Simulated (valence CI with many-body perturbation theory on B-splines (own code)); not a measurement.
## Fl XI: calculated level list

Computed by valence CI with perturbative core correlation (CI+MBPT): four valence electrons over a frozen Dirac-Fock core [Rn] 5f14, a basis of 9 s, 9 p, 10 d, 8 f, 5 g, 3 h, 1 i functions for each j, with the one-electron correlation potential Σ1 (screened to all orders), the two-electron term Σ2, the three-electron term Σ3, Breit, model QED; selected single and double excitations, second order for the rest, scaled by the run's own slope (own B-spline code, finite nucleus).

No measured spectrum was set against this ion. As an estimate, terms of the open shell hold to 2 to 4 % of their energy, and close levels can change places. Core correlation moves these levels by up to 15000 cm⁻¹, and in measured spectra 5 to 20 % of such shifts remained as error; rates that hang on mixing are uncertain with them. The start configuration was taken from a lighter ion of the sequence.

Levels 46 to 65 of 65, with energies above the lowest level, (6d3/2^4) J=0. "Leading %" is the weight of the configuration and term that name the level; weights of strongly mixed levels are sums over their largest components and can fall short. In the jj column 3d3/2^4 stands for four electrons in 3d with j = 3/2.

| No. | Configuration | Term | J | E (cm⁻¹) | Leading % | Leading jj | g | Second component |
| --- | --- | --- | --- | --- | --- | --- | --- | --- |
| 46 | 6d³7s | ³P | 0 | 235680 | 93 | 6d3/2^2 6d5/2 7s (91 %) |  |  |
| 47 | 6d³7s | ⁵P | 3 | 243740 | 55 | 6d3/2^2 6d5/2 7s (80 %) | 1.468 | 29 % 6d³7s ³D |
| 48 | 6d³7s | ³F | 2 | 256020 | 35 | 6d3/2^2 6d5/2 7s (90 %) | 1.055 | 20 % 6d³7s ³P |
| 49 | 6d³7s | ⁵F | 4 | 262210 | 49 | 6d3/2 6d5/2^2 7s (87 %) | 1.205 | 21 % 6d³7s ³G |
| 50 | 6d³7s | ⁵F | 5 | 264940 | 51 | 6d3/2 6d5/2^2 7s (91 %) | 1.220 | 39 % 6d³7s ³H |
| 51 | 6d³7s | ³F | 3 | 270050 | 40 | 6d3/2 6d5/2^2 7s (91 %) | 1.107 | 20 % 6d³7s ³G |
| 52 | 6d³7s | ³P | 1 | 272670 | 44 | 6d3/2 6d5/2^2 7s (94 %) | 1.648 | 32 % 6d³7s ⁵P |
| 53 | 6d³7s | ³D | 2 | 273080 | 35 | 6d3/2 6d5/2^2 7s (95 %) | 1.315 | 31 % 6d³7s ⁵P |
| 54 | 6d³7s | ³H | 6 | 276900 | 99 | 6d3/2 6d5/2^2 7s (99 %) | 1.166 |  |
| 55 | 6d³7s | ³F | 4 | 277640 | 46 | 6d3/2 6d5/2^2 7s (98 %) | 1.058 | 34 % 6d³7s ³H |
| 56 | 6d³7s | ³F | 3 | 277880 | 42 | 6d3/2 6d5/2^2 7s (87 %) | 1.241 | 23 % 6d³7s ⁵P |
| 57 | 6d³7s | ³P | 1 | 282500 | 52 | 6d3/2 6d5/2^2 7s (92 %) | 1.023 | 34 % 6d³7s ³D |
| 58 | 6d³7s | ³P | 0 | 285690 | 95 | 6d3/2 6d5/2^2 7s (92 %) |  |  |
| 59 | 6d³7s | ³D | 3 | 285720 | 52 | 6d3/2 6d5/2^2 7s (95 %) | 1.230 | 42 % 6d³7s ³F |
| 60 | 6d³7s | ¹H | 5 | 286030 | 65 | 6d3/2 6d5/2^2 7s (96 %) | 1.023 | 30 % 6d³7s ³H |
| 61 | 6d³7s | ³F | 4 | 287860 | 76 | 6d3/2 6d5/2^2 7s (96 %) | 1.197 | 13 % 6d³7s ¹G |
| 62 | 6d³7s | ³P | 2 | 287910 | 36 | 6d3/2 6d5/2^2 7s (90 %) | 1.194 | 18 % 6d³7s ¹D |
| 63 | 6d³7p | ³F° | 2 | 292780 | 39 | 6d3/2^3 7p1/2 (96 %) | 0.692 | 34 % 6d³7p ⁵G° |
| 64 | 6d³7s | ³F | 2 | 293510 | 33 | 6d3/2 6d5/2^2 7s (92 %) | 1.008 | 30 % 6d³7s ¹D |
| 65 | 6d³7s | ¹F | 3 | 296350 | 68 | 6d3/2 6d5/2^2 7s (90 %) | 1.033 | 10 % 6d³7s ³F |

Cost: the run behind this took 5.8 min (wall time) on one thread of Intel Xeon at 2.3 GHz. The host was shared, so the time is rough.
